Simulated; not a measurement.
**C3H2F4 ((1e)-1,3,3,3-tetrafluoro-1-propene): the energy to break a bond**

C3H2F4 has 9 atoms, charge 0, and is taken as a singlet. SMILES: `F/C=C/C(F)(F)F`. The shape was relaxed beforehand at PBE0/def2-SVP.

```
atom    x (Å)    y (Å)    z (Å)
   F   0.5955  -2.0636   1.4165
   C   0.5534  -1.1627   0.4541
   C  -0.2486  -0.1051   0.5124
   C  -0.2914   0.9084  -0.5773
   F  -1.5170   1.0035  -1.1026
   F   0.0306   2.1233  -0.1220
   F   0.5517   0.6156  -1.5736
   H   1.2349  -1.3799  -0.3737
   H  -0.9092   0.0605   1.3662
```

Wanted: the dissociation energy of the H9–C3 bond into doublet H and doublet C3HF4 (shapes relaxed at PBE0/def2-SVP, no zero-point term). 1 Eh = 2625.50 kJ/mol = 27.2114 eV. Totals in Eh; open shells run unrestricted unless said.

| level | program | C3H2F4 | doublet H | doublet C3HF4 |
| --- | --- | --- | --- | --- |
| SVWN5/def2-SVP | unnamed code | -510.926142 | -0.477468 | -510.239088 |
| PBE/def2-SVP | unnamed code | -513.966629 | -0.498629 | -513.279029 |
| r2SCAN/def2-SVP | unnamed code | -514.246327 | -0.499209 | -513.558825 |

Work out the dissociation energy at each level.


1. SVWN5/def2-SVP: (-0.477468) + (-510.239088) − (-510.926142) = 0.209586 Eh = 550.3 kJ/mol = 5.70 eV.
2. PBE/def2-SVP: (-0.498629) + (-513.279029) − (-513.966629) = 0.188971 Eh = 496.1 kJ/mol = 5.14 eV.
3. r2SCAN/def2-SVP: (-0.499209) + (-513.558825) − (-514.246327) = 0.188293 Eh = 494.4 kJ/mol = 5.12 eV.

The levels span 494 to 550 kJ/mol; no measured value is set beside them. A bond enthalpy at 298 K also holds the loss of zero-point energy and thermal terms.

Cost: 9 timed runs behind this needed 0.06 to 12 s of wall time each (median 2.6 s), on one thread of Arm Neoverse V1. Launch command of the longest: `dft run run.yaml --threads 1 --pin off --max-ram 3480MiB --events-out events.jsonl --progress --plain --runs-dir runs`. The hosts were shared with other jobs. The program was a development build.
